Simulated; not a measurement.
Valence configurations of the americium ion Am+ (all share [Rn]). Method: Dirac Kohn-Sham, PBE, spin-unpolarised, spherical densities, point nucleus; open shells are shared between the two j in proportion to 2j + 1; computed with a radial shooting solver on a logarithmic mesh with Libxc functionals. Energies are relative to 5f7 7s1; eigenvalues in eV.

\begin{tabular}{lrrrrrr}
valence & E (eV) & e(5f5/2) & e(5f7/2) & e(6d3/2) & e(6d5/2) & e(7p1/2) \\ \hline
5f7 7s1 & 0.000 & -9.346 & -8.185 & - & - & - \\
5f7.5 7s0.5 & 0.549 & -7.267 & -6.155 & - & - & - \\
5f6 7s2 & 1.315 & -14.202 & -12.945 & - & - & - \\
5f8 & 1.750 & -5.532 & -4.468 & - & - & - \\
5f6.5 7s1 7p0.5 & 2.303 & -12.399 & -11.188 & - & - & -6.656 \\
5f7 6d1 & 2.365 & -8.341 & -7.187 & -6.420 & -5.905 & - \\
5f7 7p1 & 3.911 & -10.766 & -9.601 & - & - & -6.611 \\
5f6 6d2 & 5.036 & -11.655 & -10.412 & -7.492 & -6.865 & - \\
5f5.5 6d2.5 & 7.259 & -13.426 & -12.139 & -8.027 & -7.343 & - \\
5f6 7p2 & 10.390 & -16.977 & -15.712 & - & - & -8.122 \\
\end{tabular}

NIST lists [Rn] 5f7 7s1 as the ground configuration; this level of theory agrees among the configurations tried. The energies are those of spherical spin-averaged densities, not of single terms.

Time and hardware: 10 timed runs behind this took 0.29 to 0.34 s of wall time each (median 0.32 s), on one thread (processor not recorded).
